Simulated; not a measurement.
Al3+, configuration [Ne]. Calculated with a radial shooting solver on a logarithmic mesh with Libxc functionals: non-relativistic Kohn-Sham, XLYP, spin-unpolarised, spherical densities, point nucleus.

Unscreened Slater integrals over Kohn-Sham orbitals (eV). Empty in this configuration: 3s.

integral,value
"F0(2p,2p)",41.954
"F2(2p,2p)",19.137
"F0(2p,2s)",40.459
"G1(2p,2s)",24.210
"F0(2p,1s)",59.489
"G1(2p,1s)",7.7735
"F0(2p,3s)",15.985
"G1(2p,3s)",1.3278
"F0(2s,2s)",39.523
"F0(2s,1s)",55.997
"G0(2s,1s)",4.4030
"F0(2s,3s)",15.892
"G0(2s,3s)",1.0468
"F0(1s,1s)",212.57
"F0(1s,3s)",17.618
"G0(1s,3s)",0.49813
"F0(3s,3s)",12.169

The calculation behind this took 0.06 s (wall time) on one thread (processor not recorded).
